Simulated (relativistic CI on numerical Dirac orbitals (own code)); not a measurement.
**Bk5+: 5f valence photoemission**

Computed with this model: Dirac-Coulomb-Breit CI, KLI orbitals optimised for each configuration, model QED, valence Slater integrals scaled by 0.8, multiplet model of photoemission in the sudden approximation; configurations [Rn] 5f6 → [Rn] 5f5; 300 K; Lorentzian 0.28 eV and Gaussian 0.3 eV FWHM. Energies are those of the free ion, without screening or charge transfer. The energies are binding energies and can lie tens of eV above those of solids. S is read from ⟨S²⟩ = S(S + 1).

Field parameters in Wybourne normalisation. The field is a parameter set, without covalency.

free ion: ground-state S = 2.22, centroid 72.42 eV. Peaks (eV, height): 71.9 (100), 72.7 (18), 73.2 (27).

D3h, B20 = 4650, B40 = -270, B60 = -3650, B66 = 1760 cm⁻¹: ground-state S = 2.23, centroid 72.43 eV. Peaks (eV, height): 71.9 (100), 72.7 (21), 73.2 (28).

Strongest unbroadened transitions for free ion:

```
Energy (eV)  Relative strength
      71.88              100.0
      72.69               11.2
      73.22               23.6
      73.92                1.7
      75.26                5.5
      76.08                0.0
      76.24                0.1
      76.59                0.2
      76.64                1.8
      77.06                0.1
      77.31                0.1
      77.60                0.1
      77.91                0.0
      78.32                0.2
      78.40                0.0
      79.52                0.1
      79.70                0.1
      80.35                0.1
```
